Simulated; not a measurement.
```yaml
crystal:
  periodic: [false, false, false]
  atoms:
    - {symbol: F, position_ang: [1.803509, -1.331771, 2.000660]}
    - {symbol: C, position_ang: [1.756822, -0.136279, 1.317199]}
    - {symbol: C, position_ang: [0.557176, -0.053164, 0.422571]}
    - {symbol: C, position_ang: [0.371336, 1.084549, -0.356626]}
    - {symbol: C, position_ang: [-0.728281, 1.192052, -1.190616]}
    - {symbol: C, position_ang: [-1.655579, 0.160794, -1.255336]}
    - {symbol: C, position_ang: [-1.472935, -0.973232, -0.481012]}
    - {symbol: C, position_ang: [-0.370766, -1.082003, 0.356129]}
    - {symbol: H, position_ang: [1.741874, 0.669167, 2.059477]}
    - {symbol: H, position_ang: [2.680193, -0.050945, 0.734257]}
    - {symbol: H, position_ang: [1.093622, 1.894364, -0.311134]}
    - {symbol: H, position_ang: [-0.862708, 2.083096, -1.793150]}
    - {symbol: H, position_ang: [-2.516698, 0.243388, -1.908219]}
    - {symbol: H, position_ang: [-2.192591, -1.782764, -0.526335]}
    - {symbol: H, position_ang: [-0.226776, -1.967950, 0.961433]}
basis:
  gaussian: {orbitals: def2-TZVPP, point_charges: [{charge: 0.50, position_ang: [6.371, -0.217, 0.367]}]}
total_charge: 1
magnetization: {spin_polarized: false, initial_magnetization: 1}
hamiltonian: {xc: {name: HF}}
correlation: {method: ccsd, electrons: outside_noble_gas}
```

```sh
$ dft run in.yaml --threads 2 --pin off --events-out ev --progress --plain --max-ram 32768MiB --backend cuda --devices 0, --max-vram 18GiB
```

Output, abridged:

```
Functional definition: HF
2101 factors; integrals over basis functions are off by at most 8.9e-4 eV
mean field evaluation 1: about -10017.8986 eV, gradient 4.9e1 eV
mean field evaluation 2: about -10017.9070 eV, gradient 4.9e1 eV
mean field evaluation 4: about -10024.2307 eV, gradient 5.4e0 eV
mean field evaluation 8: about -10024.3312 eV, gradient 2.3e-1 eV
mean field evaluation 32: about -10024.3362 eV, gradient 1.1e-2 eV
mean field evaluation 96: about -10024.1635 eV, gradient 1.8e-2 eV
mean field evaluation 128: about -10024.1635 eV, gradient 1.5e-2 eV
mean field -10024.33623751 eV, -368.3875619892 hartree, gradient 2.7e-6 eV, S^2 0.750000; 8 other end points of the search recorded, 0 dependent functions left out
mean field evaluation 160: about -10024.6769 eV, gradient 2.7e-1 eV
determinant -10024.33623751 eV, -368.3875619892 hartree, with singles and doubles -10061.50449679 eV, -369.7534703243 hartree
determinant -10024.16348219 eV, -368.3812133483 hartree, with singles and doubles -10061.33054304 eV, -369.7470776421 hartree
determinant -10024.33623751 eV, -368.3875619892 hartree, with singles and doubles -10061.14861412 eV, -369.7403918775 hartree
determinant -10024.16348219 eV, -368.3812133483 hartree, with singles and doubles -10060.96971096 eV, -369.7338173076 hartree
8 core orbitals not correlated: weight in the atoms' cores, before any rotation towards them, 1.000 or more for the frozen orbitals, at most 0.000 for the correlated occupied ones
reference -10024.33623751 eV, -368.3875619892 hartree; 21, 20 occupied and 317, 318 virtual orbitals, 2101 factors
second order -35.70286843 eV of doubles, -0.12954300 eV of singles
cycle   1  -36.81237650 eV  change    1.1e-7 eV  update   2.1e-6
Total energy: -10061.14861401 eV, -369.7403918734 hartree
```

Hardware: 2 threads of an AMD EPYC 7R13 on a shared host and a share of an NVIDIA H100 80 GB. Wall time 93 s, peak host memory 3.2 GiB.
